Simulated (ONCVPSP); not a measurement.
## PBE ONCV dataset for curium, scalar-relativistic all-electron reference.

The input file (ONCVPSP 4.0.1):

```
# ATOM AND REFERENCE CONFIGURATION
# atsym  z   nc   nv     iexc    psfile
  Cm 96.00   13    3        4      upf
#
#   n    l    f
    1    0    2.00
    2    0    2.00
    2    1    6.00
    3    0    2.00
    3    1    6.00
    3    2   10.00
    4    0    2.00
    4    1    6.00
    4    2   10.00
    4    3   14.00
    5    0    2.00
    5    1    6.00
    5    2   10.00
    5    3    7.00
    6    0    2.00
    6    1    6.00
#
# PSEUDOPOTENTIAL AND OPTIMIZATION
# lmax
    3
#
#   l,   rc,      ep,       ncon, nbas, qcut
    0    1.55    0.00    4    9    3.90
    1    1.60    0.00    4    8    5.10
    2    1.35    0.10    4    7    6.30
    3    1.45    0.00    4    9   10.20
#
# LOCAL POTENTIAL
# lloc, lpopt,  rc(5),   dvloc0
    4    2    1.05    0.00
#
# VANDERBILT-KLEINMAN-BYLANDER PROJECTORs
# l, nproj, debl
    0    3    3.50
    1    2    3.00
    2    3    0.80
    3    1    3.40
#
# MODEL CORE CHARGE
# icmod, fcfact, rcfact
    3    2.25    1.70
#
# LOG DERIVATIVE ANALYSIS
# epsh1, epsh2, depsh
   -4.00    5.00    0.02
#
# OUTPUT GRID
# rlmax, drl
    6.00    0.01
#
# TEST CONFIGURATIONS
# ncnf
    4
# nvcnf
#   n    l    f
    5
    5    3    7.00
    6    0    2.00
    6    1    6.00
    6    2    1.00
    7    0    2.00
#
    5
    5    3    7.00
    6    0    2.00
    6    1    6.00
    6    2    1.00
    7    0    1.00
#
    4
    5    3    7.00
    6    0    2.00
    6    1    6.00
    6    2    1.00
#
    6
    5    3    7.00
    6    0    2.00
    6    1    6.00
    6    2    1.00
    7    0    1.00
    7    1    1.00
#
```

Command:

```bash
oncvpsp.x < Cm.dat > Cm.out
```

Resulting log (shortened: citation, most of the input echo, consistency checks and plot data are left out):

```
ONCVPSP  (Optimized Norm-Conservinng Vanderbilt PSeudopotential)
scalar-relativistic version 4.0.1

#   n    l    f        energy (Ha)
    1    0    2.00    -4.7410314E+03
    2    0    2.00    -9.0198129E+02
    2    1    6.00    -7.3677185E+02
    3    0    2.00    -2.3160078E+02
    3    1    6.00    -1.8624901E+02
    3    2   10.00    -1.4971455E+02
    4    0    2.00    -6.1236616E+01
    4    1    6.00    -4.6463309E+01
    4    2   10.00    -3.2567919E+01
    4    3   14.00    -1.8164824E+01
    5    0    2.00    -1.4636970E+01
    5    1    6.00    -9.9763692E+00
    5    2   10.00    -5.3303757E+00
    5    3    7.00    -1.1282610E+00
    6    0    2.00    -2.9437067E+00
    6    1    6.00    -1.8247586E+00

Reference configufation results
  iterations    22
  all-electron total energy (Ha)   -3.12242335D+04

Begin loop to  construct optimized pseudo wave functions
and semi-local pseudopoentials for all angular momenta

   Wellstate for l =  0  n =  9
     eigenvalue =   0.5563
     asymptotic potential =   1.0563
     half-point radius =  5.0309

   Wellstate for l =  0  n = 10
     eigenvalue =   4.0563
     asymptotic potential =   4.5563
     half-point radius =  3.4027

Calculating optimized projector #   1

 for l=   0

    Fraction of norm inside rc  0.716248
    Optimizing pswf for qcut=   3.89 a_B^-1,  ecut=   7.56 Ha
    Residual kinetic energy error=  4.75D-02 Ha

    Energy error per electron        Cutoff
         Ha          eV             Ha
         0.01000     0.27211       33.58
         0.00100     0.02721       94.16
         0.00010     0.00272      109.71
         0.00001     0.00027      164.97

Calculating optimized projector #   2

 for l=   0

    Fraction of norm inside rc  0.024953
    Optimizing pswf for qcut=   3.89 a_B^-1,  ecut=   7.56 Ha
    Residual kinetic energy error=  1.71D-02 Ha

    Energy error per electron        Cutoff
         Ha          eV             Ha
         0.01000     0.27211        8.75
         0.00100     0.02721       23.23
         0.00010     0.00272       65.82
         0.00001     0.00027      104.18

Calculating optimized projector #   3

 for l=   0

    Fraction of norm inside rc  0.026713
    Optimizing pswf for qcut=   3.89 a_B^-1,  ecut=   7.56 Ha
    Residual kinetic energy error=  1.09D-01 Ha

    Energy error per electron        Cutoff
         Ha          eV             Ha
         0.01000     0.27211       13.62
         0.00100     0.02721       40.64
         0.00010     0.00272       78.63
         0.00001     0.00027      150.65

   Wellstate for l =  1  n =  8
     eigenvalue =   1.1752
     asymptotic potential =   1.6752
     half-point radius =  2.8579

Calculating optimized projector #   1

 for l=   1

    Fraction of norm inside rc  0.499548
    Optimizing pswf for qcut=   5.11 a_B^-1,  ecut=  13.04 Ha
    Residual kinetic energy error=  4.41D-03 Ha

    Energy error per electron        Cutoff
         Ha          eV             Ha
         0.01000     0.27211       11.25
         0.00100     0.02721       33.36
         0.00010     0.00272       73.70
         0.00001     0.00027       84.61

Calculating optimized projector #   2

 for l=   1

    Fraction of norm inside rc  0.040471
    Optimizing pswf for qcut=   5.11 a_B^-1,  ecut=  13.04 Ha
    Residual kinetic energy error=  2.61D-03 Ha

    Energy error per electron        Cutoff
         Ha          eV             Ha
         0.01000     0.27211       10.28
         0.00100     0.02721       15.18
         0.00010     0.00272       55.95
         0.00001     0.00027      103.77

   Wellstate for l =  2  n =  7
     eigenvalue =   0.1000
     asymptotic potential =   0.6000
     half-point radius =  3.0705

   Wellstate for l =  2  n =  8
     eigenvalue =   0.9000
     asymptotic potential =   1.4000
     half-point radius =  4.0760

   Wellstate for l =  2  n =  8
     eigenvalue =   1.7000
     asymptotic potential =   2.2000
     half-point radius =  3.2382

Calculating optimized projector #   1

 for l=   2

    Fraction of norm inside rc  0.033103
    Optimizing pswf for qcut=   6.29 a_B^-1,  ecut=  19.79 Ha
    Residual kinetic energy error=  2.49D-02 Ha

    Energy error per electron        Cutoff
         Ha          eV             Ha
         0.01000     0.27211       44.48
         0.00100     0.02721       90.58
         0.00010     0.00272      120.08

Calculating optimized projector #   2

 for l=   2

    Fraction of norm inside rc  0.030061
    Optimizing pswf for qcut=   6.29 a_B^-1,  ecut=  19.79 Ha
    Residual kinetic energy error=  9.14D-03 Ha

    Energy error per electron        Cutoff
         Ha          eV             Ha
         0.01000     0.27211       18.52
         0.00100     0.02721      107.56
         0.00010     0.00272      133.15
         0.00001     0.00027      188.42

Calculating optimized projector #   3

 for l=   2

    Fraction of norm inside rc  0.035085
    Optimizing pswf for qcut=   6.29 a_B^-1,  ecut=  19.79 Ha
    Residual kinetic energy error=  7.90D-03 Ha

    Energy error per electron        Cutoff
         Ha          eV             Ha
         0.01000     0.27211       10.11
         0.00100     0.02721      118.72
         0.00010     0.00272      160.35
         0.00001     0.00027      218.58

Calculating optimized projector #   1

 for l=   3

    Fraction of norm inside rc  0.741280
    Optimizing pswf for qcut=  10.21 a_B^-1,  ecut=  52.12 Ha
    Residual kinetic energy error=  1.23D-04 Ha

    Energy error per electron        Cutoff
         Ha          eV             Ha
         0.01000     0.27211       40.37
         0.00100     0.02721       46.76
         0.00010     0.00272       54.45
         0.00001     0.00027      158.94

Construct Vanderbilt / Kleinmman-Bylander projectors

B matrix Hermiticity error, ll=   0
   1   2    3.6738E-04
   1   3   -7.2747E-04
   2   3    1.1152E-04

  Orthonormal projector coefficients  2.2767E+01  1.2060E+01  5.1252E+00

B matrix Hermiticity error, ll=   1
   1   2   -2.9670E-04

  Orthonormal projector coefficients  1.1334E+01  1.7677E+00

B matrix Hermiticity error, ll=   2
   1   2    2.9424E-05
   1   3    6.3574E-05
   2   3   -3.0282E-05

  Orthonormal projector coefficients -1.0094E+02 -4.9943E+01  7.1512E+00

Model core correction analysis
  based on d2Exc/dn_idn_j

d2excae - all-electron derivatives

   -1.627459D-02   -1.567814D-02   -1.202841D-02
   -1.567797D-02   -2.250433D-02   -1.839903D-02
   -1.202817D-02   -1.839891D-02   -2.129220D-02

d2excps - pseudofunction derivatives with no core correction

   -3.131889D-02   -2.426081D-02   -1.593168D-02
   -2.426124D-02   -2.533029D-02   -2.001899D-02
   -1.593168D-02   -2.001889D-02   -2.222055D-02

rms 2nd derivative error    6.816932E-03

rmatch, rhocmatch    1.0451   10.3345

Teter function model core charge with specified parameters

d2excps - pseudofunction derivatives with core correction

   -2.092940D-02   -1.683177D-02   -1.217067D-02
   -1.683178D-02   -1.825294D-02   -1.557266D-02
   -1.217058D-02   -1.557257D-02   -1.827209D-02

rms 2nd derivative error    2.739461E-03

Pseudoatom total energy  -94.762189

Diagnostic tests using Vanderbilt-Kleinman-Bylander pseudopotentials
  1 or more projectors used as specified by nproj input data

   l    rcore       rmatch      e in        delta e   norm test  slope test

   0   1.5511155   1.5982108  -2.9437067  -0.0000154   1.0001889   1.0002092
   0   1.5511155   1.5982108   0.5562933   0.0000289   1.0005694   1.0005694
   0   1.5511155   1.5982108   4.0562934   0.0002585   1.0006172   1.0006172

   1   1.6078000   1.6566163  -1.8247586  -0.0000091   1.0001046   1.0001377
   1   1.6078000   1.6566163   1.1752414  -0.0000007   1.0006234   1.0006234

   2   1.3517320   1.3927735   0.1000000   0.0001116   1.0005200   1.0005200
   2   1.3517320   1.3927735   0.9000000   0.0001394   1.0005234   1.0005234
run_diag: lschvkbbe ERROR   3   3   2  60  1.69999999E+00  1.47999999E+00
   2   1.3517320   1.3927735   1.7000000  -0.2200000   0.2834425   0.4842949

   3   1.4523335   1.4964295  -1.1282610   0.0000052   1.0000045   0.9999983

 Testing for bound ghosts
   n   l    E NL Schr. Eq   E Basis Diag.   E Cutoff

   1   0       -2.943722       -2.943694    186.03

   2   1       -1.824768       -1.824356    116.69

       2                       -5.343140    186.56  WARNING - GHOST(-)
   3   2       -0.849309       -0.782682    186.56

   4   3       -1.128256       -1.127175    184.35

 Testing for highly-localized positive-energy ghosts
       l    <radius>/rc     E Basis Diag.   E Cutoff

       0        0.235544        7.445836    186.03  WARNING - GHOST(+)

       1        0.430520        3.839308    116.69  WARNING - GHOST(+)

       2        0.436286       17.394659    186.56  WARNING - GHOST(+)

       2        0.424571       49.506670    186.56  WARNING - GHOST(+)

Test configuration 0

   n   l     f        eae           eps        diff
   1   0  2.0000-4741.03143186
   2   0  2.0000 -901.98129362
   2   1  6.0000 -736.77184659
   3   0  2.0000 -231.60077760
   3   1  6.0000 -186.24901229
   3   2 10.0000 -149.71455155
   4   0  2.0000  -61.23661601
   4   1  6.0000  -46.46330931
   4   2 10.0000  -32.56791881
   4   3 14.0000  -18.16482413
   5   0  2.0000  -14.63696969
   5   1  6.0000   -9.97636919
   5   2 10.0000   -5.33037567
   5   3  7.0000   -1.12826097   -1.12825582    5.15D-06
   6   0  2.0000   -2.94370666   -2.94372211   -1.54D-05
   6   1  6.0000   -1.82475863   -1.82476776   -9.14D-06

    Total energies and differences
      AE_ref= -3.12242335D+04  AE_tst= -3.12242335D+04  dif=  0.00D+00
      PS_ref= -9.47621894D+01  PS_tst= -9.47621894D+01  dif=  8.53D-14
      PSP excitation error= -8.53D-14

Test configuration 1

psatom: WARNING lschvkbb convergence error n,l,iter=   3   2  50
ea(ii),et,emin,emax -1.188972E-01 -1.070075E-01 -1.070075E-01 -1.070075E-01
run_config: WARNING for fully non-local PS atom, stg. 2
 WARNING no output for configuration 2

Test configuration 2

   n   l     f        eae           eps        diff
   1   0  2.0000-4740.38169311
   2   0  2.0000 -901.33230017
   2   1  6.0000 -736.12279464
   3   0  2.0000 -230.95495246
   3   1  6.0000 -185.60323064
   3   2 10.0000 -149.06846491
   4   0  2.0000  -60.59098764
   4   1  6.0000  -45.81767896
   4   2 10.0000  -31.92229946
   4   3 14.0000  -17.51950372
   5   0  2.0000  -13.99198447
   5   1  6.0000   -9.33104959
   5   2 10.0000   -4.68413929
   5   3  7.0000   -0.48560175   -0.48498600    6.16D-04
   6   0  2.0000   -2.29636862   -2.29641381   -4.52D-05
   6   1  6.0000   -1.18986085   -1.18920357    6.57D-04
   6   2  1.0000   -0.28776700   -0.28677637    9.91D-04
   7   0  1.0000   -0.36333840   -0.36285431    4.84D-04

    Total energies and differences
      AE_ref= -3.12242335D+04  AE_tst= -3.12253936D+04  dif= -1.16D+00
      PS_ref= -9.47621894D+01  PS_tst= -9.59215650D+01  dif= -1.16D+00
      PSP excitation error= -7.39D-04

Test configuration 3

   n   l     f        eae           eps        diff
   1   0  2.0000-4740.65808961
   2   0  2.0000 -901.60723908
   2   1  6.0000 -736.39774501
   3   0  2.0000 -231.22917734
   3   1  6.0000 -185.87745222
   3   2 10.0000 -149.34267322
   4   0  2.0000  -60.86531688
   4   1  6.0000  -46.09200579
   4   2 10.0000  -32.19659781
   4   3 14.0000  -17.79373307
   5   0  2.0000  -14.26617465
   5   1  6.0000   -9.60530148
   5   2 10.0000   -4.95844782
   5   3  7.0000   -0.75912381   -0.75868301    4.41D-04
   6   0  2.0000   -2.57127841   -2.57114564    1.33D-04
   6   1  6.0000   -1.46269050   -1.46153708    1.15D-03
   6   2  1.0000   -0.53375787   -0.53255641    1.20D-03

    Total energies and differences
      AE_ref= -3.12242335D+04  AE_tst= -3.12249220D+04  dif= -6.89D-01
      PS_ref= -9.47621894D+01  PS_tst= -9.54502629D+01  dif= -6.88D-01
      PSP excitation error= -4.76D-04

Test configuration 4

psatom: WARNING lschvkbb convergence error n,l,iter=   3   1  52
ea(ii),et,emin,emax -8.138334E-02 -7.324501E-02 -7.324501E-02 -7.324501E-02
run_config: WARNING for fully non-local PS atom, stg. 2
 WARNING no output for configuration 5
```

Note: ghosts flagged at negative energy: d at -145.4 eV; GHOST(+) flagged for p at 104.5 eV, s at 202.6 eV, d at 473.3 eV. A true bound ghost makes a file unfit for plane-wave use.

The run took about 7.2 s on one core of a shared server CPU.
